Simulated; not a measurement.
Program: an electronic-structure code.

The input (input.yaml):

```yaml
accuracy: low
crystal:
  lattice:
    - [7.53, 0.0, 0.0]
    - [-3.765, 6.521171, 0.0]
    - [0.0, 0.0, 11.0]
  atoms:
    - { symbol: B, position: [-0.03680449, 0.00362016, 0.05978584] }
    - { symbol: "N", position: [0.19275898, 0.12383186, 0.06675372] }
    - { symbol: B, position: [-0.01098469, 0.3538405, 0.07300754] }
    - { symbol: "N", position: [0.20851236, 0.45860761, 0.07332166] }
    - { symbol: B, position: [-0.04176053, 0.66827616, 0.04653309] }
    - { symbol: "N", position: [0.18526117, 0.78672528, 0.06647292] }
    - { symbol: B, position: [0.30430006, 0.02028473, 0.07335023] }
    - { symbol: "N", position: [0.53764569, 0.12600521, 0.06147178] }
    - { symbol: B, position: [0.32150611, 0.33478269, 0.06975552] }
    - { symbol: "N", position: [0.53522204, 0.44304379, 0.06749476] }
    - { symbol: B, position: [0.30752605, 0.673885, 0.06832844] }
    - { symbol: "N", position: [0.53228504, 0.78810727, 0.06423946] }
    - { symbol: B, position: [0.62552237, 0.0062355, 0.0751565] }
    - { symbol: "N", position: [0.85964644, 0.11839743, 0.07062784] }
    - { symbol: B, position: [0.64445128, 0.33266492, 0.07058355] }
    - { symbol: "N", position: [0.87275056, 0.44797533, 0.06654774] }
    - { symbol: B, position: [0.63111216, 0.67401422, 0.0522937] }
    - { symbol: "N", position: [0.85318987, 0.77986265, 0.04601289] }
basis:
  ecutwfc: 420.0
kpoints:
  mp_grid: { grid: [2, 2, 1] }
hamiltonian:
  xc: pbe
  dispersion: d3bj
scf:
  occupations: { method: fermi_dirac, width: 0.02 }
  lower_state_search: "off"
  max_iter: 100
md:
  timestep: 1
  n_steps: 25
  ensemble: nvt_nose_hoover
  temperature: 1800.0
  initial_velocities: maxwell_boltzmann
  seed: 692590
  nose_hoover: { tau: 50.0, chain_length: 5 }
  masses: [{ species: B, mass: 0.0 }]
```

Run as:

```bash
$ dft run input.yaml --threads 1 --pin off --max-ram 3072MiB --backend cpu --events-out ev --progress --plain --runs-dir out
```

Q: What does the program answer?

A: The program refused the input.

```
Error: invalid value for `md.masses[].mass`: must be finite and > 0; got 0 u
```

The PBE-D3(BJ) dynamics run behind this (18 atoms in its input) lasted 0.03 s of wall time on one thread of Intel Xeon Platinum 8488C (Sapphire Rapids). The host was shared with other jobs. The program was a development build.
